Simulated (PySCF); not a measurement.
# Computed properties of Al(H)(Me)2(PH3) (C2H10AlP), SMILES P.[AlH]([CH3])[CH3] (of its parts, which are bonded in the computed structure), neutral, multiplicity 1

Al(H)(Me)2(PH3) (C2H10AlP), SMILES P.[CH3][AlH][CH3] (of its parts, which are bonded in the computed structure), neutral, multiplicity 1. Coordinates come from a B3LYP-D3(BJ)/def2-SVP optimisation. The values are those of a single conformer. All values are computed for the isolated molecule unless a solvent is named; none is compared with measurement here.

**Structure.** The optimised structure has Cs symmetry. All 36 harmonic modes at B3LYP-D3(BJ)/def2-SVP (PySCF) are real, so it is a minimum.

**Vibrations.** The strongest infrared lines (harmonic, unscaled, degenerate partners summed) lie at 714 cm⁻¹ (335 km/mol, H 72 %, C 18 %, Al 10 %), 1853 cm⁻¹ (237 km/mol, H 97 %), 764 cm⁻¹ (198 km/mol, H 75 %, Al 13 %, C 11 %). The softest mode is at 75 cm⁻¹ and the zero-point energy is 65.1 kcal/mol.

**Electronic structure.** CAM-B3LYP/def2-TZVP (PySCF) places the frontier levels at -8.58 and 0.87 eV, a gap of 9.45 eV, and gives a dipole moment of 3.73 D and a mean polarisability of 81.4 bohr³. PBE/def2-TZVP (PySCF) at the same geometry gives -5.97 and -1.09 eV, so its gap is 4.57 eV narrower. An orbital gap is neither the optical nor the fundamental gap.

**Excitations.** TDDFT-ωB97X/def2-SVPD (PySCF) has S1 at 6.89 eV (180 nm, f = 0.061, bright); the most intense of the 10 singlets computed lies at 7.16 eV (f = 0.08). T1 (TDA) is at 6.45 eV. TDDFT-PBE/def2-SVPD (PySCF) puts S1 at 5.03 eV. No vertical singlet excitation falls in the visible range (under 3.1 eV).

**NMR.** GIAO shifts at B3LYP/pcSseg-1 (PySCF) (non-relativistic, atoms alike by connectivity averaged): ¹³C at -9.7 ppm against TMS; ¹H from -0.3 to 4.5 ppm against TMS.
